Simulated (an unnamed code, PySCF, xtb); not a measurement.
Gas-phase reaction R1 → P1, each structure at its B3LYP-D3(BJ)/def2-TZVP stationary point, reached from a drawn start; harmonic modes at that level show minima.
P1, CH4O2 (SMILES OCO) (charge 0, multiplicity 1):
```json
[
 {"atom": "O", "x (Å)": "-1.0448", "y (Å)": "0.5587", "z (Å)": "0.3164"},
 {"atom": "C", "x (Å)": "-0.0886", "y (Å)": "-0.4028", "z (Å)": "-0.0564"},
 {"atom": "O", "x (Å)": "1.1985", "y (Å)": "0.1405", "z (Å)": "-0.2184"},
 {"atom": "H", "x (Å)": "-1.1009", "y (Å)": "1.2165", "z (Å)": "-0.3875"},
 {"atom": "H", "x (Å)": "-0.3268", "y (Å)": "-0.8640", "z (Å)": "-1.0180"},
 {"atom": "H", "x (Å)": "-0.1172", "y (Å)": "-1.1557", "z (Å)": "0.7352"},
 {"atom": "H", "x (Å)": "1.4797", "y (Å)": "0.5069", "z (Å)": "0.6289"}
]
```
R1, CH4O2 (SMILES C=O.O) (charge 0, multiplicity 1):
```xyz
7

C     -0.06231     0.03855     1.26888
O      1.13921     0.06919     1.27776
H     -0.62508    -0.91054     1.34229
H     -0.67387     0.95525     1.19316
O     -0.22703     0.14645    -1.54715
H     -0.25379    -0.53501    -2.22674
H      0.70287     0.23602    -1.30820
```

P less R. No zero-point or thermal terms. One arrangement of each flexible species, with no search for the lowest. No counterpoise correction.

Frozen-core correlation throughout.

Programs: the unnamed code with Gaussian orbitals; PySCF for the D3/D4 terms; xtb for the GFN methods. No computed number here is a measurement.

Question: One of these levels gives -1.291 eV for the reaction energy. Which?
(A) GFN1-xTB
(B) B2PLYP-D3(BJ)/def2-TZVPPD
(C) r2SCAN/def2-TZVPPD
(D) PBE0/def2-TZVPPD

Answer: A, GFN1-xTB. The others give -0.584 (r2SCAN/def2-TZVPPD), -0.648 (PBE0/def2-TZVPPD), -0.442 (B2PLYP-D3(BJ)/def2-TZVPPD)
